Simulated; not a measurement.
Program: an electronic-structure code.

The input (input.yaml):

```yaml
crystal:
  periodic: [false, false, false]
  atoms:
    - { symbol: "N", position_ang: [-1.744932, 1.134693, 0.194993] }
    - { symbol: C, position_ang: [-0.529391, 1.051016, 0.996862] }
    - { symbol: Si, position_ang: [0.978966, 0.404409, 0.059452] }
    - { symbol: F, position_ang: [1.097567, 1.337978, -1.285193] }
    - { symbol: Ge, position_ang: [0.6984, -1.840619, -0.695345] }
    - { symbol: H, position_ang: [-1.578806, 1.691836, -0.641686] }
    - { symbol: H, position_ang: [-2.034877, 0.213334, -0.128697] }
    - { symbol: H, position_ang: [-0.287598, 2.054808, 1.390792] }
    - { symbol: H, position_ang: [-0.715289, 0.433732, 1.893604] }
    - { symbol: H, position_ang: [2.258509, 0.553251, 0.820038] }
    - { symbol: H, position_ang: [0.701257, -2.813378, 0.502022] }
    - { symbol: H, position_ang: [-0.647798, -2.003122, -1.43151] }
    - { symbol: H, position_ang: [1.824392, -2.252838, -1.660434] }
basis:
  gaussian: { orbitals: def2-SVP }
hamiltonian:
  xc: pbe0
neb:
  order_check: false
  images: 7
  f_tol: 0.03
  max_iterations: 8
  final_atoms:
    - { symbol: "N", position_ang: [-1.6500593, 1.04420123, -0.02329579] }
    - { symbol: C, position_ang: [-0.46902101, 1.14470596, 0.81165251] }
    - { symbol: Si, position_ang: [1.05928538, 0.39696499, 0.00794042] }
    - { symbol: F, position_ang: [1.51918691, 1.29105921, -1.27955556] }
    - { symbol: Ge, position_ang: [0.69664889, -1.82985051, -0.76165782] }
    - { symbol: H, position_ang: [-2.44588071, 1.51224787, 0.40501673] }
    - { symbol: H, position_ang: [-1.92478356, 0.07396866, -0.16327638] }
    - { symbol: H, position_ang: [-0.21893096, 2.21102516, 0.96357992] }
    - { symbol: H, position_ang: [-0.54923241, 0.71215696, 1.83630375] }
    - { symbol: H, position_ang: [2.1814689, 0.43559859, 0.99486113] }
    - { symbol: H, position_ang: [0.37512318, -2.74819086, 0.43603185] }
    - { symbol: H, position_ang: [-0.49450912, -1.89272526, -1.73752491] }
    - { symbol: H, position_ang: [1.94110383, -2.386062, -1.47517785] }
  initial_path:
    images:
      - { positions_ang: [[-1.744932, 1.134693, 0.194993], [-0.529391, 1.051016, 0.996862], [0.978966, 0.404409, 0.059452], [1.097567, 1.337978, -1.285193], [0.6984, -1.840619, -0.695345], [-1.578806, 1.691836, -0.641686], [-2.034877, 0.213334, -0.128697], [-0.287598, 2.054808, 1.390792], [-0.715289, 0.433732, 1.893604], [2.258509, 0.553251, 0.820038], [0.701257, -2.813378, 0.502022], [-0.647798, -2.003122, -1.43151], [1.824392, -2.252838, -1.660434]] }
      - { positions_ang: [[-1.72022108, 1.09191245, 0.17360963], [-0.5196322, 1.03870787, 0.97648339], [0.97837008, 0.40351234, 0.02848491], [1.14895226, 1.34559019, -1.31874596], [0.69917618, -1.8330981, -0.69789658], [-1.6555041, 1.74712903, -0.57258283], [-2.05281448, 0.1766257, -0.07857738], [-0.27724028, 2.05380126, 1.36173834], [-0.69556047, 0.4158395, 1.87978698], [2.24472613, 0.53734426, 0.82214934], [0.63949492, -2.77828325, 0.52488327], [-0.61508633, -1.97520475, -1.47431063], [1.84573939, -2.25877651, -1.61012447]] }
      - { positions_ang: [[-1.69551016, 1.04913189, 0.15222625], [-0.50987341, 1.02639975, 0.95610477], [0.97777416, 0.40261568, -0.00248219], [1.20033751, 1.35320239, -1.35229891], [0.69995235, -1.82557719, -0.70044816], [-1.7322022, 1.80242206, -0.50347966], [-2.07075196, 0.13991741, -0.02845776], [-0.26688256, 2.05279451, 1.33268468], [-0.67583194, 0.39794701, 1.86596996], [2.23094325, 0.52143752, 0.82426067], [0.57773284, -2.74318849, 0.54774454], [-0.58237467, -1.9472875, -1.51711125], [1.86708678, -2.26471502, -1.55981494]] }
      - { positions_ang: [[-1.67079924, 1.00635134, 0.13084288], [-0.50011461, 1.01409162, 0.93572616], [0.97717824, 0.40171902, -0.03344928], [1.25172277, 1.36081458, -1.38585187], [0.70072853, -1.81805629, -0.70299973], [-1.80890029, 1.85771509, -0.43437649], [-2.08868945, 0.10320911, 0.02166186], [-0.25652484, 2.05178777, 1.30363102], [-0.65610342, 0.38005451, 1.85215294], [2.21716038, 0.50553078, 0.82637201], [0.51597076, -2.70809374, 0.5706058], [-0.549663, -1.91937025, -1.55991188], [1.88843418, -2.27065354, -1.50950541]] }
      - { positions_ang: [[-1.64608832, 0.96357079, 0.1094595], [-0.49035582, 1.00178349, 0.91534755], [0.97658232, 0.40082236, -0.06441637], [1.30310803, 1.36842677, -1.41940483], [0.70150471, -1.81053538, -0.70555131], [-1.88559839, 1.91300812, -0.36527333], [-2.10662693, 0.06650082, 0.07178148], [-0.24616713, 2.05078103, 1.27457736], [-0.63637489, 0.36216201, 1.83833592], [2.2033775, 0.48962404, 0.82848334], [0.45420867, -2.67299899, 0.59346707], [-0.51695134, -1.891453, -1.60271251], [1.90978157, -2.27659205, -1.45919589]] }
      - { positions_ang: [[-1.64708107, 0.9837284, 0.07627068], [-0.48502212, 1.03751411, 0.88942379], [0.99725809, 0.39985801, -0.04632717], [1.35712775, 1.34908488, -1.38444251], [0.70029075, -1.81536416, -0.71957794], [-2.02566897, 1.81281805, -0.17270081], [-2.06116609, 0.06836778, 0.01301702], [-0.23935808, 2.09084206, 1.196828], [-0.61458927, 0.44966075, 1.83782788], [2.19790035, 0.47611768, 0.87007779], [0.4344373, -2.69179696, 0.55410827], [-0.51134078, -1.89177107, -1.63641561], [1.91761213, -2.30395954, -1.46319138]] }
      - { positions_ang: [[-1.64807381, 1.00388601, 0.04308186], [-0.47968842, 1.07324472, 0.86350003], [1.01793385, 0.39889367, -0.02823797], [1.41114747, 1.32974299, -1.34948019], [0.6990768, -1.82019294, -0.73360457], [-2.16573955, 1.71262799, 0.0198717], [-2.01570524, 0.07023474, -0.04574745], [-0.23254904, 2.1309031, 1.11907864], [-0.59280365, 0.53715949, 1.83731984], [2.1924232, 0.46261132, 0.91167223], [0.41466593, -2.71059493, 0.51474946], [-0.50573023, -1.89208913, -1.67011871], [1.9254427, -2.33132703, -1.46718687]] }
      - { positions_ang: [[-1.64906655, 1.02404362, 0.00989303], [-0.47435471, 1.10897534, 0.83757627], [1.03860962, 0.39792933, -0.01014878], [1.46516719, 1.3104011, -1.31451788], [0.69786284, -1.82502172, -0.7476312], [-2.30581013, 1.61243793, 0.21244422], [-1.9702444, 0.0721017, -0.10451191], [-0.22574, 2.17096413, 1.04132928], [-0.57101803, 0.62465822, 1.83681179], [2.18694605, 0.44910495, 0.95326668], [0.39489455, -2.72939289, 0.47539065], [-0.50011968, -1.8924072, -1.70382181], [1.93327326, -2.35869451, -1.47118236]] }
      - { positions_ang: [[-1.6500593, 1.04420123, -0.02329579], [-0.46902101, 1.14470596, 0.81165251], [1.05928538, 0.39696499, 0.00794042], [1.51918691, 1.29105921, -1.27955556], [0.69664889, -1.82985051, -0.76165782], [-2.44588071, 1.51224787, 0.40501673], [-1.92478356, 0.07396866, -0.16327638], [-0.21893096, 2.21102516, 0.96357992], [-0.54923241, 0.71215696, 1.83630375], [2.1814689, 0.43559859, 0.99486113], [0.37512318, -2.74819086, 0.43603185], [-0.49450912, -1.89272526, -1.73752491], [1.94110383, -2.386062, -1.47517785]] }
  spring: -5.0
```

Command:

```bash
$ dft run input.yaml --threads 2 --pin off --max-ram 3072MiB --backend cpu --events-out ev --progress --plain --runs-dir out
```

Task: What happens when this is run?

Result: The input was rejected before any iteration.

```
Error: invalid value for `neb.spring`: must be finite and > 0; got -5 eV/Å²
```

Timing: the PBE0/def2-SVP path search behind this (13 atoms in its input) lasted 0.02 s of wall time on 2 threads of Arm Neoverse V2. The host was shared, and the program was a development build.
